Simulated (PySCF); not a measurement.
**A survey of ¹⁷O NMR shifts**

Computational details: shielding tensors at PBE0/pcSseg-1 (GIAO), coordinates at the GFN2-xTB level, in PySCF 2.14.0 with density-fitted response routines (gas phase, no relativistic terms, a single conformation, fast rotation and ring inversion assumed for equivalent nuclei).

Shieldings were converted by a linear fit to measured shifts: ¹⁷O (scatter 10.7 ppm rms, 12.2 ppm with the 3 outliers that the fit left out vs liquid water, solution or neat liquid). A few per cent of atoms miss by over 2 rms, more outside the fitted compound classes.

Task: Give the ¹⁷O shifts of `CC[P@H](=O)CSC`, `C=C1[C@@H](C#N)[C@H](C)C[S@@]1=O`, `O=CC[C@@H](F)Cl`, `NC(=O)C1=CSCCC=C1`.

Result: 
```
                        compound                 environment  δ (ppm)
                  CC[P@H](=O)CSC                  P=O oxygen     28.8
C=C1[C@@H](C#N)[C@H](C)C[S@@]1=O                  S=O oxygen     47.0
                 O=CC[C@@H](F)Cl             aldehyde oxygen    589.1
               NC(=O)C1=CSCCC=C1  amide-type carbonyl oxygen    317.5
```

Task: Order these by ¹⁷O shift, lowest first.
A. C=Cc1pcpcc1C(C)=O
B. C#C[C@@H]1CNC(=O)[C@H]1SC
C. CC1(C)CC=C(C#N)[S@@]1=O
D. O=S1(=O)CCC1
E. C[C@H](F)C(=O)Cl
F. CC[P@H](=O)CSC

Result: F (28.9 ppm, P=O oxygen), C (66.6 ppm, S=O oxygen), D (191.5 ppm, S=O oxygen), B (307.9 ppm, amide-type carbonyl oxygen), E (497.9 ppm, carbonyl oxygen), A (585.7 ppm, ketone oxygen).

In solution the two oxygens of a carboxylic acid give one averaged line by proton exchange, and hydrogen bonding shields acid and N–H amide carbonyl oxygens by tens of ppm; neither is in these numbers.

Time and hardware: 10 timed runs behind this (PBE0/pcSseg-1 NMR shielding; inputs of 10 to 19 atoms) needed 7.3 s to 2.1 min of wall time each (median 52 s), on one thread of various AMD EPYC and Arm Neoverse processors (where recorded). Some hosts were shared, so the times are rough.
